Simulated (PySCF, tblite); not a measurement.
Species: C₅H₇ClF₂O₂.
Atom-mapped SMILES: `[CH3:1][C@@H:2]([Cl:3])[C@H:4]([C:5](=[O:6])[OH:7])[CH:8]([F:9])[F:10]` (hydrogens: H11, H12, H13 on C1; H14 on C2; H15 on C4; H16 on O7; H17 on C8)

Cartesian coordinates in Å at the GFN2-xTB level; atoms count from 1:
```
atom  x, y, z in Å
C1    -1.6446    1.1250   -0.5492
C2    -1.0956   -0.0728    0.2029
Cl3   -1.4755   -1.5793   -0.7011
C4     0.4227    0.0100    0.4276
C5     1.1964   -0.1955   -0.8711
O6     1.6287   -1.2443   -1.2504
O7     1.3361    0.9470   -1.5407
C8     0.8923   -1.0431    1.4324
F9     2.1874   -0.8249    1.7543
F10    0.1985   -0.9387    2.5903
H11   -1.1659    1.2295   -1.5187
H12   -1.4694    2.0309    0.0269
H13   -2.7144    1.0076   -0.6991
H14   -1.5930   -0.1745    1.1712
H15    0.6610    1.0027    0.8228
H16    1.8305    0.8037   -2.3645
H17    0.7978   -2.0712    1.0563
```

The calculation used PBE0/pcSseg-1 in PySCF (dipole) on a GFN2-xTB geometry, gas phase.

Take the most abundant isotopes and a rigid rotor. The values belong to one conformer with, in the numbering `[CH3:1][C@@H:2]([Cl:3])[C@H:4]([C:5](=[O:6])[OH:7])[CH:8]([F:9])[F:10]`, C1–C2–C4–C5 -71°, C2–C4–C5–O6 -94°, C4–C5–O7–H 180°, C2–C4–C8–F9 -171°.

What are A, B and C (GHz)?

Ia = 403.60, Ib = 515.95, Ic = 659.63 u·Å²; 505379 MHz·u·Å²/I gives 1252, 979.5 and 766.2 MHz, that is A = 1.2522, B = 0.9795, C = 0.7662 GHz.

Classify the top.

An asymmetric top: κ = (2 × 979.5 − 1252 − 766.2)/(1252 − 766.2) = -0.12.

Is it planar, by Δ = Ic − Ia − Ib?

Not planar: Δ = Ic − Ia − Ib = -259.92 u·Å². For a rigid frame Δ = −2 Σ m c², so Σ m c² = 129.96 u·Å² lies off the ab plane: 16.30 from hydrogen and 113.65 from heavier atoms. The atom farthest from that plane is 2.61 Å away.

Give the other two planar moments, Paa and Pbb, and the rms extents of the mass along the axes.

Paa = Σ m a² = (Ib + Ic − Ia)/2 = 385.99 and Pbb = Σ m b² = (Ia + Ic − Ib)/2 = 273.64 u·Å². With the mass M = 172.01 u, the rms extents √(P/M) along a, b and c are 1.50, 1.26, 0.87 Å.

List the rotational levels J(Ka,Kc) to J = 4 (cm⁻¹).

Above 0(0,0):
J = 1: 1(0,1) 0.0582, 1(1,1) 0.0673, 1(1,0) 0.0744
J = 2: 2(0,2) 0.1718, 2(1,2) 0.1767, 2(1,1) 0.1980, 2(2,1) 0.2253, 2(2,0) 0.2281
J = 3: 3(0,3) 0.3373, 3(1,3) 0.3391, 3(1,2) 0.3811, 3(2,2) 0.4000, 3(2,1) 0.4121, 3(3,1) 0.4648, 3(3,0) 0.4656
J = 4: 4(0,4) 0.5532, 4(1,4) 0.5538, 4(1,3) 0.6201, 4(2,3) 0.6306, 4(2,2) 0.6596, 4(3,2) 0.7018, 4(3,1) 0.7067, 4(4,1) 0.7870, 4(4,0) 0.7872

Which lines would a microwave search look for?

The dipole components are |μa| = 1.83 D, |μb| = 1.04 D, |μc| = 2.66 D. Intensities carry the squares of the components, which stand as 0.47 : 0.15 : 1.00 (a : b : c). Some lines, for components of 0.1 D or more:

```json
{"type": "b", "branch": "Q", "J(Ka,Kc)": "1(1,0) ← 1(0,1)", "MHz": "486", "lower level (cm⁻¹)": "0.058"}
{"type": "a", "branch": "Q", "J(Ka,Kc)": "2(1,1) ← 2(1,2)", "MHz": "640", "lower level (cm⁻¹)": "0.177"}
{"type": "b", "branch": "Q", "J(Ka,Kc)": "2(1,1) ← 2(0,2)", "MHz": "785", "lower level (cm⁻¹)": "0.172"}
{"type": "c", "branch": "Q", "J(Ka,Kc)": "2(2,1) ← 2(1,1)", "MHz": "818", "lower level (cm⁻¹)": "0.198"}
{"type": "b", "branch": "Q", "J(Ka,Kc)": "2(2,0) ← 2(1,1)", "MHz": "903", "lower level (cm⁻¹)": "0.198"}
{"type": "a", "branch": "R", "J(Ka,Kc)": "1(0,1) ← 0(0,0)", "MHz": "1746", "lower level (cm⁻¹)": "0.000"}
{"type": "b", "branch": "R", "J(Ka,Kc)": "1(1,1) ← 0(0,0)", "MHz": "2018", "lower level (cm⁻¹)": "0.000"}
{"type": "b", "branch": "R", "J(Ka,Kc)": "2(0,2) ← 1(1,1)", "MHz": "3133", "lower level (cm⁻¹)": "0.067"}
{"type": "a", "branch": "R", "J(Ka,Kc)": "2(1,2) ← 1(1,1)", "MHz": "3278", "lower level (cm⁻¹)": "0.067"}
{"type": "a", "branch": "R", "J(Ka,Kc)": "2(0,2) ← 1(0,1)", "MHz": "3406", "lower level (cm⁻¹)": "0.058"}
{"type": "b", "branch": "R", "J(Ka,Kc)": "2(1,2) ← 1(0,1)", "MHz": "3551", "lower level (cm⁻¹)": "0.058"}
{"type": "a", "branch": "R", "J(Ka,Kc)": "2(1,1) ← 1(1,0)", "MHz": "3705", "lower level (cm⁻¹)": "0.074"}
{"type": "c", "branch": "R", "J(Ka,Kc)": "2(1,1) ← 1(0,1)", "MHz": "4191", "lower level (cm⁻¹)": "0.058"}
{"type": "b", "branch": "R", "J(Ka,Kc)": "2(2,1) ← 1(1,0)", "MHz": "4523", "lower level (cm⁻¹)": "0.074"}
{"type": "c", "branch": "R", "J(Ka,Kc)": "2(2,1) ← 1(1,1)", "MHz": "4736", "lower level (cm⁻¹)": "0.067"}
{"type": "b", "branch": "R", "J(Ka,Kc)": "2(2,0) ← 1(1,1)", "MHz": "4821", "lower level (cm⁻¹)": "0.067"}
```

Estimate the classical rotational partition function at 25 K, 50 K and 298.15 K.

Point group C1, symmetry number σ = 1; q = (√π/σ)·√((kT/h)³/(ABC)), k/h = 20836.6 MHz/K: 21700 at 25 K, 61500 at 50 K, 895000 at 298.15 K.

Its GFN2-xTB frequencies are all real (lowest 22 cm⁻¹). No vibrational averaging or centrifugal distortion is included, and the geometry carries the error of its method. A rigid rotor knows nothing of internal rotation, which can split or shift real lines. Quadrupole hyperfine structure (35Cl) is left out.

The run took 43 s wall on an Arm Neoverse V2 with one thread (shared host), and the process peaked at 1.1 GiB of memory. This is the PBE0/pcSseg-1 job that gave the dipole, with the shieldings it also computed.
